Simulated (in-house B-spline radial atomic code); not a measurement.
Orbital energies and mean radii along the 81-electron series, configuration [Xe] 4f14 5d10 5f1 6s2. The effective charge is n√(-2ε), a non-relativistic measure. Computed with a B-spline radial code for spherical atoms: Dirac-Hartree-Fock, average of the configuration, finite nuclei.

For ions that NIST doesn't list, the configuration is carried over from the isoelectronic series.

```csv
ion,Z,energy of 6s1/2 (Eh),mean radius of 6s1/2 (bohr),energy of 5f7/2 (Eh),mean radius of 5f7/2 (bohr),effective charge of 6s1/2
Cm15+,96,-10.673,1.1684,-9.6002,0.92577,27.721
Bk16+,97,-11.679,1.1329,-10.687,0.8904,28.998
Cf17+,98,?,?,?,?,?
Es18+,99,-13.809,1.0683,-12.995,0.82901,31.532
Fm19+,100,?,?,?,?,?
Md20+,101,-16.098,1.0108,-15.479,0.77726,34.045
No21+,102,-17.302,0.98433,-16.785,0.75423,35.295
Lr22+,103,-18.547,0.95918,-18.135,0.73278,36.543
Rf23+,104,-19.833,0.93524,-19.526,0.71275,37.788
Db24+,105,-21.16,0.91241,-20.961,0.69397,39.032
Sg25+,106,-22.529,0.8906,-22.437,0.67633,40.275
Bh26+,107,?,?,?,?,?
Hs27+,108,-25.394,0.84975,-25.514,0.644,42.759
Mt28+,109,-26.891,0.8306,-27.115,0.62913,44.001
Ds29+,110,-28.432,0.81219,-28.757,0.61504,45.245
```

**Question.** Fill in the row of Cf17+.

**Answer.** energy of 6s1/2 (Eh): -12.724; mean radius of 6s1/2 (bohr): 1.0996; energy of 5f7/2 (Eh): -11.819; mean radius of 5f7/2 (bohr): 0.85831; effective charge of 6s1/2: 30.268.

**Question.** Fill in the row of Fm19+.

**Answer.** energy of 6s1/2 (Eh): -14.933; mean radius of 6s1/2 (bohr): 1.0388; energy of 5f7/2 (Eh): -14.215; mean radius of 5f7/2 (bohr): 0.8021; effective charge of 6s1/2: 32.79.

**Question.** Fill in the row of Bh26+.

**Answer.** energy of 6s1/2 (Eh): -23.94; mean radius of 6s1/2 (bohr): 0.86974; energy of 5f7/2 (Eh): -23.955; mean radius of 5f7/2 (bohr): 0.6597; effective charge of 6s1/2: 41.517.

**Question.** How does the screening of 6s1/2 change?

**Answer.** Z less the effective charge goes from 68.28 at Z = 96 to 64.76 at Z = 110.

Run times: 15 timed runs behind this needed 0.86 to 2.1 s of wall time each (median 1.4 s), on one thread (processor not recorded).
